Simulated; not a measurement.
Am LXXXII, 14 electrons, occupied as [Ne] 3s2 3p2. Calculated with a radial shooting solver on a logarithmic mesh with Libxc functionals: scalar-relativistic Kohn-Sham, LB94 model potential, spin-polarised, spherical densities, finite nucleus; open shells are filled with parallel spins first (spin-orbit coupling, left out, can overturn this in heavy ions); Fermi nuclear charge, rms radius 5.9048 fm.

Radial electron density D(r) = 4 pi r^2 rho(r):

| r (bohr) | D(r) (e/bohr) | spin D(r) |
|---|---|---|
| 0.0007295 | 17.39 | -0.000257 |
| 0.0009054 | 23.02 | 0.00000650 |
| 0.001115 | 29.90 | 0.000668 |
| 0.001384 | 38.80 | 0.00224 |
| 0.001717 | 49.70 | 0.00562 |
| 0.002114 | 62.14 | 0.0123 |
| 0.002624 | 76.85 | 0.0260 |
| 0.003256 | 92.78 | 0.0532 |
| 0.004009 | 108.2 | 0.103 |
| 0.004976 | 122.5 | 0.199 |
| 0.006176 | 132.9 | 0.376 |
| 0.007604 | 137.1 | 0.674 |
| 0.009437 | 134.5 | 1.19 |
| 0.01171 | 126.0 | 2.02 |
| 0.01442 | 116.5 | 3.17 |
| 0.0179 | 112.3 | 4.69 |
| 0.02221 | 120.0 | 6.24 |
| 0.02735 | 138.5 | 7.16 |
| 0.03394 | 158.5 | 6.64 |
| 0.04212 | 161.4 | 4.19 |
| 0.05186 | 137.6 | 1.07 |
| 0.06437 | 94.96 | 0.194 |
| 0.07989 | 59.52 | 4.75 |
| 0.09836 | 46.41 | 12.8 |
| 0.1221 | 43.05 | 18.3 |
| 0.1515 | 32.08 | 15.5 |
| 0.1865 | 15.71 | 8.12 |
| 0.2315 | 4.269 | 2.36 |
| 0.2873 | 0.5868 | 0.351 |
| 0.3538 | 0.04015 | 0.0261 |
| 0.4391 | 0.0009399 | 0.000668 |

D(r) has 2 maxima, at r = 0.00785, 0.0389 bohr, and minima at 0.0176 bohr, inside which lie 1.92 electrons.

Timing: the run behind this needed 0.16 s of wall time on one thread (processor not recorded).
